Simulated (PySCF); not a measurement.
Isomers of C5H10OSi, one GFN2-xTB conformer each. Single-point energies are computed at PBE0/pcSseg-1 (PySCF, gas phase, no added dispersion term), electronic only.

Question: Rank them by PBE0/pcSseg-1 energy, lowest first (kcal/mol).
A. `[CH2:1]=[CH:2]/[CH:3]=[CH:4]/[CH2:5][O:6][SiH3:7]` with C1–C2–C3–C4 180°, C3–C4–C5–O6 129°, C4–C5–O6–Si7 -177°
B. `[CH2:1]=[C:2]1[SiH2:3][C@H:4]1[CH2:5][O:6][CH3:7]` with Si3–C4–C5–O6 -59°, C4–C5–O6–C7 -68°
C. `[CH2:1]=[CH:2][O:3][SiH2:4][C:5](=[CH2:6])[CH3:7]` with C1–C2–O3–Si4 -171°, C2–O3–Si4–C5 -171°, O3–Si4–C5–C6 -149°

Answer: C (0.0), A (7.8), B (50.3).

As drawn, the lowest has an Si–O bond, which the highest lacks; the highest has a three-membered ring, which the lowest lacks. GFN2-xTB itself gives, in the same order: 6.4, 0.0, 61.9. GFN2-xTB puts C=C/C=C/CO[SiH3] lowest instead; measured from each level's own lowest isomer, the values differ by up to 11.6 kcal/mol (C=C1[SiH2][C@H]1COC: 61.9 against 50.3).

Which frontier levels, dipoles and rotational constants go with these structures?

```
             SMILES  HOMO (eV, PBE0/pcSseg-1)  LUMO (eV)  dipole (D)        A, B, C (MHz)
   C=CO[SiH2]C(=C)C                     -6.89      -0.22        0.67    4856, 1110, 953.5
   C=C/C=C/CO[SiH3]                     -6.76      -0.87        1.03  12581, 618.1, 617.0
C=C1[SiH2][C@H]1COC                     -6.99      -0.45        1.11     3756, 1361, 1104
```

Time and hardware: 3 timed runs behind this (PBE0/pcSseg-1 NMR shielding; inputs of 17 atoms) took 26 to 60 s of wall time each, on one thread of Arm Neoverse N1 or Arm Neoverse V1. The hosts were shared with other jobs.
